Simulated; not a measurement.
`CC(C)(C)C[Si](Cl)(Cl)Cl` + `O[Si]O` → `CC(C)(C)O[Si]O` + `C[Si](Cl)(Cl)Cl`  (substitution at a C–C bond)

Gas-phase electronic energies from the program, PBE0-D4/def2-TZVP geometries. CCSD(T)/CBS is the MP2 limit (def2-TZVPP, def2-QZVPP) plus CCSD(T) − MP2 in def2-TZVPP, frozen cores. This one scheme is used for every species. Functionals use def2-TZVPP. Each species was taken in one conformer, which may not be the lowest.

(1) Is it downhill or uphill in electronic energy at CCSD(T)/CBS, and by how much? (Estimate.)

(2) What do these levels give: revPBE-D4, r2SCANh-D4, B2PLYP, LC-ωPBE, MP2/def2-SVP, CCSD/def2-TZVPP? (An estimate is asked.)

Largest T1 diagnostic among the species: 0.015.

Results:

(1) The calculation gave: Uphill: ΔE = +18.5 kJ/mol.

(2) Computed: revPBE-D4 14.6, r2SCANh-D4 9.1, B2PLYP 6.8, LC-ωPBE 6.4, MP2/def2-SVP 20.3, CCSD/def2-TZVPP 15.9 kJ/mol.

Leaving LDA and LC-ωPBE aside and taking each functional with its dispersion term where it has one, the values, not all of them listed here, spread over 9.0 kJ/mol, from B2PLYP to PBE-QIDH. LDA lies +8.4 kJ/mol from PBE without D4. The D4 term adds +11.3 kJ/mol with B3LYP and +7.1 kJ/mol with PBE0; it sums over pairs of atoms, weighted by their polarisabilities, and B3LYP, whose exchange is more repulsive, gets the larger term. From BLYP to BHLYP (50 % exact exchange), in def2-TZVPP and without D4, ΔE moves by +5.9 kJ/mol.

B3LYP here is the variant with VWN-RPA as its local correlation; programs differ in this.

Wall-clock times of runs on species here (5 to 20 atoms): PBE-D4/def2-TZVPP single point (4 runs), 0.65 to 15 s each on 2 to 4 threads, plus one NVIDIA H100 GPU for 2 of the runs; CCSD(T)/def2-QZVPP single point, 2.1 min on 2 threads. The processor was AMD EPYC 7R13 (where recorded). Some hosts and some GPUs were shared with other jobs. The program was a development build.
